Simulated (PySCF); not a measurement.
Calculation: PBE-D3(BJ)/def2-TZVP // B3LYP-D3(BJ)/def2-TZVP run with PySCF. Isolated molecules, 0 K electronic values unless said otherwise. 

Reference species (SMILES): `C(=C=N)=N` (neutral, multiplicity 1).

```yaml
HOMO–LUMO gap: 1.40 eV
LUMO: -3.69 eV
```

Changed species: `C=NC#N`.

Problem. Give the shifts of the HOMO–LUMO gap and LUMO.

Solution. the HOMO–LUMO gap goes up by 2.21 eV, to 3.61 eV; the LUMO goes up by 0.13 eV, to -3.56 eV.
